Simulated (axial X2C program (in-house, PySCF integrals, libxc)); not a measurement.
Spin–orbit effects along a row: molecules with H (ions), PBE0

Calculated with an axial X2C code built on PySCF integrals, spin-free (one-electron X2C) or two-component (2c: spin–orbit coupling with atomic mean-field Coulomb and Gaunt terms, which also bring small scalar terms), in Dyall basis sets with cores contracted in-house; open shells are unrestricted.

Basis sets: At dyall-acv3z, Au dyall-acv3z, Ba dyall-av3z, Bi dyall-acv3z, Cs dyall-acv3z, H dyall-av3z, Pb dyall-acv3z.

| molecule | spin-free state | Re (Å) | ωe (cm⁻¹) | De (eV) | 2c state | Re 2c (Å) | ωe 2c (cm⁻¹) | De 2c (eV) |
| --- | --- | --- | --- | --- | --- | --- | --- | --- |
| CsH⁻ | M_S = 1/2, Λ = 0 | 2.619 | 725.3 | 1.48 | Ω = 1/2 | 2.617 | 726.1 | 1.48 |
| BaH⁻ | M_S = 0, Λ = 0 | 2.319 | 1011.9 | 2.26 | Ω = 0 | 2.317 | 1012.5 | 2.27 |
| AuH⁻ | M_S = 1/2, Λ = 0 | 1.623 | 1762.8 | 1.72 | Ω = 1/2 | 1.617 | 1782.9 | 1.76 |
| PbH⁻ | M_S = 1, Λ = 0 | 1.882 | 1426.8 | n/a | Ω = 0 | 1.899 | 1330.7 | n/a |
| BiH⁻ | M_S = 1/2, Λ = 1 | 1.811 | 1694.3 | 2.54 | Ω = 3/2 | 1.841 | 1539.1 | 2.35 |
| HAt⁻ | M_S = 1/2, Λ = 0 | 2.305 | 572.1 | 0.32 | Ω = 1/2 | 2.319 | 576.6 | 0.39 |

Fragments in 2c: Cs + H-, Ba + H-, Au- + H, Pb + H-, Bi- + H, At- + H. Each entry is the lowest single determinant of a limited PBE0 search at one distance. De goes to single-determinant-based atoms at the same level (for ions the charge split of lowest energy) and is withheld (n/a) where an atom does not fit its ground term or J level. Main or longest-lived isotopes. One determinant is a doubtful description, or other states lie close, for CsH⁻, BaH⁻, PbH⁻; these need not be ground states, and all values refer to the states named. With several unpaired electrons the Ω given is that of one determinant, not necessarily of the lowest component. The functionals have no current term, which raises determinants with orbital currents.

Time and hardware: 12 timed runs behind this (inputs of 2 atoms) took 4.9 to 14 s of wall time each (median 7.7 s), on one thread of various Arm Neoverse and Intel Xeon processors. The hosts were shared with other jobs.
